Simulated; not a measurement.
Values are calculated unless marked as measured or tabulated.
Problem. Species: U10+. Configuration: [Hg] 6p2. Level of theory: non-relativistic Kohn-Sham, TPSS, spin-polarised, spherical densities, point nucleus; open shells are filled with parallel spins first (spin-orbit coupling, left out, can overturn this in heavy ions); meta-GGA in the generalised Kohn-Sham scheme; relativity is left out, which matters for an element this heavy (a radial shooting solver on a logarithmic mesh with Libxc functionals). Some entries of the table are withheld. Estimate them.

| orbital | occ. | eigenvalue (hartree) | <r^2> (bohr^2) |
|---|---|---|---|
| 1s up | 1 | -3698.901 | 0.0003607 |
| 1s down | 1 | -3698.896 | 0.0003607 |
| 2s up | 1 | -645.7385 | 0.005541 |
| 2s down | 1 | -645.7370 | 0.005541 |
| 2p up | 3 | -624.7268 | 0.004070 |
| 2p down | 3 | -624.7236 | 0.004070 |
| 3s up | 1 | -166.7188 | 0.03338 |
| 3s down | 1 | -166.7166 | 0.03338 |
| 3p up | 3 | -156.4789 | 0.03047 |
| 3p down | 3 | -156.4759 | 0.03047 |
| 3d up | 5 | -137.4184 | 0.02306 |
| 3d down | 5 | -137.4153 | 0.02306 |
| 4s up | 1 | -46.04770 | 0.1500 |
| 4s down | 1 | -46.04431 | 0.1499 |
| 4p up | 3 | -41.31890 | 0.1506 |
| 4p down | 3 | -41.31484 | 0.1506 |
| 4d up | 5 | -32.53135 | 0.1497 |
| 4d down | 5 | -32.52661 | 0.1497 |
| 4f up | 7 | -20.39634 | 0.1413 |
| 4f down | 7 | -20.39107 | 0.1413 |
| 5s up | 1 | -14.09633 | 0.6262 |
| 5s down | 1 | -14.08448 | 0.6258 |
| 5p up | 3 | -12.25179 | (1) |
| 5p down | 3 | -12.23919 | (2) |
| 5d up | 5 | -9.01347 | 0.8258 |
| 5d down | 5 | -8.99585 | 0.8206 |
| 6s up | 1 | (3) | (4) |
| 6s down | 1 | (5) | (6) |
| 6p up | 2 | -5.12137 | 2.727 |
| 6p down | 0 | -5.01060 | 2.740 |

Solution. 
(1) 5p up <r^2> (bohr^2): 0.6793
(2) 5p down <r^2> (bohr^2): 0.6781
(3) 6s up eigenvalue (hartree): -5.77611
(4) 6s up <r^2> (bohr^2): 2.415
(5) 6s down eigenvalue (hartree): -5.66568
(6) 6s down <r^2> (bohr^2): 2.409

Time and hardware: the calculation behind this took 0.23 s (wall time) on one thread (processor not recorded).
